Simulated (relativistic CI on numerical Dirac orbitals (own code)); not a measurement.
Radial Dirac CI calculation of Cd XXXIV.

Command:

```sh
python run_levels.py task.json out
```

Input:

```
atom Cd  Z=48  charge=33  electrons=15
nucleus A=114  rms_radius_fm=4.6087
hamiltonian dirac-coulomb  breit=on  qed=on  c_scale=1
orbitals kli  potential=per-configuration
slater_scale 5
correlation none
mixing on
grid step=0.0125 r_max=3.6
scf mixing=0.4 start=green max_iterations=92 tolerance=2e-08 node_fill=0.05
configurations
  [Ne] 3s2 3p3
  [Ne] 3s 3p4
end
```

Output:

```
SCF 1: [Ne] 3s2 3p3
 iter      energy (Ha)   residual   last orbital (Ha)
    1     -4710.467471   4.10e+00   -100.78867
    2     -4729.287474   2.39e+00    -89.76813
    3     -4738.827171   5.85e-02    -76.28778
    4     -4738.829582   2.92e-02    -76.34069
    5     -4738.832246   5.54e-04    -76.17945
    6     -4738.832227   1.41e-05    -76.18256
    7     -4738.832228   2.68e-06    -76.18244
    8     -4738.832228   1.95e-08    -76.18243
SCF 2: [Ne] 3s 3p4
 iter      energy (Ha)   residual   last orbital (Ha)
    1     -4704.891889   4.13e+00   -100.78867
    2     -4724.240539   2.41e+00    -89.64532
    3     -4734.005680   5.81e-02    -76.05505
    4     -4734.009561   2.76e-02    -76.11119
    5     -4734.011701   1.42e-04    -75.94852
    6     -4734.011703   5.43e-05    -75.94946
    7     -4734.011705   3.96e-06    -75.94916
    8     -4734.011705   1.98e-08    -75.94915
orbital energies (Ha): 1s -1042.3670  2s -210.6594  2p1/2 -201.4494  2p3/2 -194.1943  3s -81.2609  3p1/2 -77.9269  3p3/2 -76.1824
configuration averages (Ha): Dirac-Coulomb, Breit, QED
  3s2 3p3                      -4738.832228    3.448894    2.571490
  3s 3p4                       -4734.011705    3.460185    2.539163
levels: no., configuration, term, J, E (cm-1), weight
   1 3s2 3p3                4S*  3/2              0.0  0.92
   2 3s2 3p3                2D*  3/2         521486.7  0.80
   3 3s2 3p3                2D*  5/2         642032.1  1.00
   4 3s 3p4                 4P   5/2         681983.2  0.98
   5 3s 3p4                 4P   3/2         904759.2  0.99
   6 3s 3p4                 4P   1/2         984111.3  0.96
   7 3s2 3p3                2P*  1/2        1024222.1  1.00
   8 3s2 3p3                2P*  3/2        1216426.9  0.78
   9 3s 3p4                 2D   3/2        1868113.2  0.96
  10 3s 3p4                 2D   5/2        1911311.5  0.98
  11 3s 3p4                 2S   1/2        2440577.4  0.85
  12 3s 3p4                 2P   3/2        2798344.7  0.97
  13 3s 3p4                 2P   1/2        3092613.9  0.88
lowest total energy -4735.739824 Ha
end: converged
```

Against the reference input this run has: Slater scale 5. The reference run ends at -4734.506718 Ha with Breit and QED terms. The iteration limit was 92 against 150. This setting is bad on purpose; its numbers may not be properties of the ion.
